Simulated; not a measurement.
Calculated with an electronic-structure code (gas phase, PBE0-D4/def2-TZVP geometries, no zero-point term in ΔE). CCSD(T)/CBS adds triple-zeta CCSD(T) − MP2 to the extrapolated MP2 energy (def2 sets, frozen cores). Functionals use def2-TZVPP. B3LYP here is the variant with VWN-RPA as its local correlation; programs differ in this. HSE06 is defined as in plane-wave codes. Scalar relativity is left out up to krypton. Each species was taken in one conformer, which may not be the lowest.

`C[S][Zn][SH]` + `CBNC` → `CBN(C)C` + `[SH][Zn][SH]`  (substitution at a C–S bond)

```json
{"level": "B97M-V", "ΔE (kJ/mol)": "0.5"}
{"level": "B2PLYP", "ΔE (kJ/mol)": "3.0"}
{"level": "B3LYP", "ΔE (kJ/mol)": "6.1"}
{"level": "HSE06", "ΔE (kJ/mol)": "4.3"}
{"level": "LC-ωPBE", "ΔE (kJ/mol)": "2.8"}
{"level": "HF/def2-QZVPP", "ΔE (kJ/mol)": "4.1"}
{"level": "SCS-MP2/def2-QZVPP", "ΔE (kJ/mol)": "1.4"}
{"level": "MP2/CBS(def2)", "ΔE (kJ/mol)": "2.1"}
```

Q: What does CCSD(T)/CBS give? (Best estimate.)

A: Computed: +0.2 kJ/mol. The listed levels differ from it by 0.3, 2.8, 5.9, 4.1, 2.6, 3.9, 1.2, 1.9 kJ/mol.

Largest T1 diagnostic among the species: 0.014.

Leaving LDA and LC-ωPBE aside and taking each functional with its dispersion term where it has one, the values, not all of them listed here, spread over 5.0 kJ/mol, from CAM-B3LYP-D4 to BLYP-D4. LDA lies −14.1 kJ/mol from PBE without D4. The D4 term adds −3.5 kJ/mol with B3LYP and −2.1 kJ/mol with PBE0; it sums over pairs of atoms, weighted by their polarisabilities, and B3LYP, whose exchange is more repulsive, gets the larger term.

Wall-clock times of runs on species here (5 to 15 atoms): BLYP-D4/def2-TZVPP single point (4 runs), 1.8 to 4.6 s each on 2 to 4 threads; PBE0-D4/def2-TZVP vibrational analysis (4 runs), 87 s to 3.1 min each on 2 to 4 threads, plus one NVIDIA H100 GPU for one of the runs. The processor wasn't recorded. Some GPUs were shared, so the times are rough. The program was a development build.
